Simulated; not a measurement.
The gradient vanishes at this geometry of [OH3]+.

```xyz
4

O      0.0000     0.0000     0.0000
H      0.9875     0.0000     0.0000
H     -0.4938     0.8552     0.0000
H     -0.4938    -0.8552     0.0000
```
Charge +1, spin multiplicity 1.

**Question.** Is this stationary point a minimum or a saddle point for PBE/6-31G*, restricted? Give the evidence from the Hessian.

**Answer.** First-order saddle, 703i cm⁻¹. Harmonic wavenumbers (cm⁻¹): 703i, 1596, 1596, 3506, 3645, 3645. The lowest imaginary mode moves mainly H2, H3, H4. Stepping along it and relaxing lowers the energy by 0.108 eV: the bonds are kept, in a shape that is pyramidal, angles summing to 333° (that point against this one: sorted bond angles differing by up to 9°), and the point group is then C3v (minimum).
